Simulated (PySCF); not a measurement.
PySCF input (TPSS/def2-TZVPD):

```python
from pyscf import gto, scf, dft

mol = gto.M(
    atom='''
    Li   -0.00000000   -0.00000000   -1.71438741
    Cl    0.00000000    0.00000000    0.30253895
    ''',
    basis='def2-tzvpd',
    charge=0,
    spin=0,
    verbose=4,
)

mf = dft.RKS(mol, xc='tpss').density_fit(auxbasis='def2-universal-jkfit')
mf.grids.level = 3
mf.conv_tol = 1e-9
mf.max_cycle = 100
mf.max_memory = 1500
mf.kernel()
if not mf.converged:
    mf = mf.newton()
    mf.kernel(mf.make_rdm1())
mf.analyze()
```

Output:

```
PySCF version 2.14.0

[INPUT] verbose = 4
[INPUT] num. atoms = 2
[INPUT] num. electrons = 20
[INPUT] charge = 0
[INPUT] spin (= nelec alpha-beta = 2S) = 0
[INPUT] symmetry False subgroup None
[INPUT] Mole.unit = angstrom
[INPUT] Symbol           X                Y                Z      unit          X                Y                Z       unit  Magmom
[INPUT]  1 Li     0.000000000000   0.000000000000  -1.714387410000 AA    0.000000000000   0.000000000000  -3.239722676302 Bohr   0.0
[INPUT]  2 Cl     0.000000000000   0.000000000000   0.302538950000 AA    0.000000000000   0.000000000000   0.571715757513 Bohr   0.0

nuclear repulsion = 13.3807749713381
number of shells = 25
number of NR pGTOs = 95
number of NR cGTOs = 63
basis = def2-tzvpd
ecp = {}

******** <class 'pyscf.df.df_jk.DFRKS'> ********
method = DFRKS
initial guess = minao
damping factor = 0
level_shift factor = 0
DIIS = <class 'pyscf.scf.diis.CDIIS'>
diis_start_cycle = 1
diis_space = 8
diis_damp = 0
SCF conv_tol = 1e-09
SCF conv_tol_grad = None
SCF max_cycles = 100
direct_scf = False
XC library pyscf.dft.libxc version 7.1.2
    S. Lehtola, C. Steigemann, M. J. T. Oliveira, and M. A. L. Marques,  SoftwareX 7, 1–5 (2018)
XC functionals = tpss
    J. Tao, J. P. Perdew, V. N. Staroverov, and G. E. Scuseria,  Phys. Rev. Lett. 91, 146401 (2003)
    J. P. Perdew, J. Tao, V. N. Staroverov, and G. E. Scuseria,  J. Chem. Phys. 120, 6898 (2004)
    J. Tao, J. P. Perdew, V. N. Staroverov, and G. E. Scuseria,  Phys. Rev. Lett. 91, 146401 (2003)
    J. P. Perdew, J. Tao, V. N. Staroverov, and G. E. Scuseria,  J. Chem. Phys. 120, 6898 (2004)
radial grids:
    Treutler-Ahlrichs [JCP 102, 346 (1995); DOI:10.1063/1.469408] (M4) radial grids

becke partition: Becke, JCP 88, 2547 (1988); DOI:10.1063/1.454033
pruning grids: <function nwchem_prune>
grids dens level: 3
symmetrized grids: False
atomic radii adjust function: <function treutler_atomic_radii_adjust>
small_rho_cutoff = 0
Set gradient conv threshold to 3.16228e-05
Initial guess from minao.
tot grids = 32608
init E= -467.738793901439
  HOMO = -0.364205285973157  LUMO = -0.0891724379117811  gap/eV = 7.48402
cycle= 1 E= -467.785012973551  delta_E= -0.0462  |g|= 0.372  |ddm|= 0.829
  HOMO = -0.119688651231513  LUMO = -0.0565218552128783  gap/eV = 1.71886
cycle= 2 E= -467.707820292918  delta_E= 0.0772  |g|= 0.658  |ddm|= 0.984
  HOMO = -0.217074533516454  LUMO = -0.0607726984270052  gap/eV = 4.25319
cycle= 3 E= -467.832468773339  delta_E= -0.125  |g|= 0.0465  |ddm|= 0.59
  HOMO = -0.217433529358399  LUMO = -0.0647214732445356  gap/eV = 4.15551
cycle= 4 E= -467.832801830823  delta_E= -0.000333  |g|= 0.0278  |ddm|= 0.0428
  HOMO = -0.217620793885489  LUMO = -0.063868556923854  gap/eV = 4.18381
cycle= 5 E= -467.833029461086  delta_E= -0.000228  |g|= 0.00115  |ddm|= 0.0191
  HOMO = -0.217725353650598  LUMO = -0.0639348612428421  gap/eV = 4.18485
cycle= 6 E= -467.833029671936  delta_E= -2.11e-07  |g|= 0.000173  |ddm|= 0.00174
  HOMO = -0.217784507845637  LUMO = -0.0639381860174844  gap/eV = 4.18637
cycle= 7 E= -467.83302968212  delta_E= -1.02e-08  |g|= 7.96e-06  |ddm|= 0.000182
  HOMO = -0.217783165925793  LUMO = -0.0639362183004621  gap/eV = 4.18639
cycle= 8 E= -467.833029682142  delta_E= -2.13e-11  |g|= 7.26e-07  |ddm|= 6.78e-06
  HOMO = -0.217782834055791  LUMO = -0.0639361828579119  gap/eV = 4.18638
Extra cycle  E= -467.833029682142  delta_E= -1.14e-13  |g|= 1.02e-06  |ddm|= 1.62e-06
converged SCF energy = -467.833029682142
**** SCF Summaries ****
Total Energy =                        -467.833029682141671
Nuclear Repulsion Energy =              13.380774971338074
One-electron Energy =                 -673.743025366360371
Two-electron Energy =                  192.529220712880601
Two-electron Coulomb Energy =          222.753463740483426
DFT Exchange-Correlation Energy =      -30.224243027602814
HOMO-LUMO gap [eV] =                     4.186380613629779
**** MO energy ****
MO #1   energy= -100.891565664325  occ= 2
MO #2   energy= -9.14292345435315  occ= 2
MO #3   energy= -6.91588680167277  occ= 2
MO #4   energy= -6.91532995890069  occ= 2
MO #5   energy= -6.91532995890069  occ= 2
MO #6   energy= -1.94066938900187  occ= 2
MO #7   energy= -0.656326237799448 occ= 2
MO #8   energy= -0.240873144039277 occ= 2
MO #9   energy= -0.217782834055815 occ= 2
MO #10  energy= -0.217782834055791 occ= 2
MO #11  energy= -0.0639361828579119 occ= 0
MO #12  energy= -0.00262791156580486 occ= 0
MO #13  energy= -0.00262791156578009 occ= 0
MO #14  energy= 0.019874147405587  occ= 0
MO #15  energy= 0.0506504364608744 occ= 0
MO #16  energy= 0.0620719153798897 occ= 0
MO #17  energy= 0.0620719153799204 occ= 0
MO #18  energy= 0.0871442469785052 occ= 0
MO #19  energy= 0.092659885200887  occ= 0
MO #20  energy= 0.092659885200906  occ= 0
MO #21  energy= 0.158323751289039  occ= 0
MO #22  energy= 0.20139927197108   occ= 0
MO #23  energy= 0.20140016618179   occ= 0
MO #24  energy= 0.211122750882893  occ= 0
MO #25  energy= 0.23738028577766   occ= 0
MO #26  energy= 0.237380285777704  occ= 0
MO #27  energy= 0.259216192300408  occ= 0
MO #28  energy= 0.492441589528021  occ= 0
MO #29  energy= 0.492441589528084  occ= 0
MO #30  energy= 0.498586152100754  occ= 0
MO #31  energy= 0.534926292693003  occ= 0
MO #32  energy= 0.534926292693019  occ= 0
MO #33  energy= 0.61781298414479   occ= 0
MO #34  energy= 0.617830832831084  occ= 0
MO #35  energy= 0.643564030429213  occ= 0
MO #36  energy= 0.643564030429219  occ= 0
MO #37  energy= 0.656906412100064  occ= 0
MO #38  energy= 0.791908211801822  occ= 0
MO #39  energy= 0.997912249512261  occ= 0
MO #40  energy= 1.38428466461025   occ= 0
MO #41  energy= 1.93553593352252   occ= 0
MO #42  energy= 1.93562909825982   occ= 0
MO #43  energy= 1.95964359993782   occ= 0
MO #44  energy= 1.95964359993783   occ= 0
MO #45  energy= 2.01342371890297   occ= 0
MO #46  energy= 2.12966696839903   occ= 0
MO #47  energy= 2.1296953108304    occ= 0
MO #48  energy= 2.1382014807438    occ= 0
MO #49  energy= 2.13820148074381   occ= 0
MO #50  energy= 2.13967076007104   occ= 0
MO #51  energy= 2.13967076007109   occ= 0
MO #52  energy= 2.35969571227845   occ= 0
MO #53  energy= 2.35969571227853   occ= 0
MO #54  energy= 2.39215011262153   occ= 0
MO #55  energy= 2.47331312853049   occ= 0
MO #56  energy= 5.71569607379245   occ= 0
MO #57  energy= 5.71569607379245   occ= 0
MO #58  energy= 5.90542834849704   occ= 0
MO #59  energy= 10.7445677267714   occ= 0
MO #60  energy= 10.7445677267716   occ= 0
MO #61  energy= 10.8382793884284   occ= 0
MO #62  energy= 14.2988595883276   occ= 0
MO #63  energy= 24.7184365078301   occ= 0
 ** Mulliken pop on meta-lowdin orthogonal AOs  **
 ** Mulliken pop  **
pop of  0 Li 1s           1.99921
pop of  0 Li 2s           0.11593
pop of  0 Li 3s           0.00034
pop of  0 Li 4s           0.00040
pop of  0 Li 5s           0.00005
pop of  0 Li 2px          0.00963
pop of  0 Li 2py          0.00963
pop of  0 Li 2pz          0.00555
pop of  0 Li 3px          0.00285
pop of  0 Li 3py          0.00285
pop of  0 Li 3pz          0.00765
pop of  0 Li 4px          0.00027
pop of  0 Li 4py          0.00027
pop of  0 Li 4pz          0.00001
pop of  0 Li 5px          0.00023
pop of  0 Li 5py          0.00023
pop of  0 Li 5pz          0.00306
pop of  1 Cl 1s           1.99999
pop of  1 Cl 2s           1.99974
pop of  1 Cl 3s           1.93475
pop of  1 Cl 4s           0.00145
pop of  1 Cl 5s           0.00031
pop of  1 Cl 6s           0.00016
pop of  1 Cl 2px          1.99991
pop of  1 Cl 2py          1.99991
pop of  1 Cl 2pz          1.99991
pop of  1 Cl 3px          1.97229
pop of  1 Cl 3py          1.97229
pop of  1 Cl 3pz          1.92134
pop of  1 Cl 4px          0.00770
pop of  1 Cl 4py          0.00770
pop of  1 Cl 4pz          0.00259
pop of  1 Cl 5px          0.00033
pop of  1 Cl 5py          0.00033
pop of  1 Cl 5pz          0.00065
pop of  1 Cl 6px          0.00004
pop of  1 Cl 6py          0.00004
pop of  1 Cl 6pz          0.00054
pop of  1 Cl 7px          0.00000
pop of  1 Cl 7py          0.00000
pop of  1 Cl 7pz          0.00010
pop of  1 Cl 3dxy         0.00000
pop of  1 Cl 3dyz         0.00328
pop of  1 Cl 3dz^2        0.00523
pop of  1 Cl 3dxz         0.00328
pop of  1 Cl 3dx2-y2      0.00000
pop of  1 Cl 4dxy         0.00000
pop of  1 Cl 4dyz         0.00229
pop of  1 Cl 4dz^2        0.00079
pop of  1 Cl 4dxz         0.00229
pop of  1 Cl 4dx2-y2      0.00000
pop of  1 Cl 5dxy         0.00000
pop of  1 Cl 5dyz         0.00108
pop of  1 Cl 5dz^2        0.00008
pop of  1 Cl 5dxz         0.00108
pop of  1 Cl 5dx2-y2      0.00000
pop of  1 Cl 4f-3         0.00000
pop of  1 Cl 4f-2         0.00000
pop of  1 Cl 4f-1         0.00009
pop of  1 Cl 4f+0         0.00017
pop of  1 Cl 4f+1         0.00009
pop of  1 Cl 4f+2         0.00000
pop of  1 Cl 4f+3         0.00000
 ** Mulliken atomic charges  **
charge of    0Li =      0.84184
charge of    1Cl =     -0.84184
Dipole moment(X, Y, Z, Debye): -0.00000, -0.00000, -6.93029
```
